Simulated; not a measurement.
Reaction (substitution at a C–C bond): `BCC=O` + `CBO` → `CBOC=O` + `BC`

Computed with an electronic-structure code on PBE0-D4/def2-TZVP structures; ΔE is electronic, products minus reactants. CCSD(T)/CBS is the MP2 limit (def2-TZVPP, def2-QZVPP) plus CCSD(T) − MP2 in def2-TZVPP, frozen cores. This one scheme is used for every species. DFT in def2-TZVPP. B3LYP here is the variant with VWN-RPA as its local correlation; programs differ in this. One conformer a species, not always the lowest.

```
             level  ΔE (kJ/mol)  difference from CCSD(T)/CBS
            PBE-D4         -8.4                         -2.3
            B97M-V        -12.3                         -6.2
          B3LYP-D4        -12.0                         -5.9
        r2SCAN0-D4        -12.5                         -6.4
      CAM-B3LYP-D4        -13.7                         -7.6
           ωB97X-V        -12.7                         -6.6
          PBE-QIDH         -9.8                         -3.7
            revPBE         -8.4                         -2.3
            r2SCAN        -12.9                         -6.8
              PBE0         -9.4                         -3.3
           r2SCANh        -12.7                         -6.6
           LC-ωPBE        -10.8                         -4.7
RPA@PBE/def2-TZVPP        -10.8                         -4.7
  CCSD(T)/def2-SVP        -14.7                         -8.6
SCS-MP2/def2-QZVPP         -7.1                         -1.0
      HF/CBS(def2)        -18.1                        -12.0
       CCSD(T)/CBS         -6.1                            0
```

Largest T1 diagnostic among the species: 0.015.

In def2-TZVPP, CCSD(T) changes the Hartree–Fock value by +9.6 kJ/mol (the triples alone add −0.3 kJ/mol) and MP2 changes it by +10.7 kJ/mol. Leaving LDA and LC-ωPBE aside and taking each functional with its dispersion term where it has one, the values, not all of them listed here, spread over 6.0 kJ/mol, from CAM-B3LYP-D4 to revPBE-D4.

CCSD(T)/CBS has its own doubt, a few kJ/mol and more with outer-core shells, so smaller differences from it don't rank the levels.

Wall-clock times of runs on species here (7 to 10 atoms): revPBE-D4/def2-TZVPP single point (4 runs), 1.1 to 1.7 s each; LC-wPBE/def2-TZVPP single point (3 runs), 1.5 to 2.3 s each; B3LYP-D4/def2-TZVPP single point (4 runs), 1.6 to 3.6 s each; wB97X-V/def2-TZVPP single point (4 runs), 3.2 to 6.5 s each; MP2/def2-QZVPP single point (3 runs), 9 to 20 s each; PBE0-D4/def2-TZVP vibrational analysis (4 runs), 38 s to 1.9 min each. They ran on 2 threads of Arm Neoverse V2 or Intel Xeon Platinum 8488C (where recorded). Some hosts were shared, and the program was a development build.
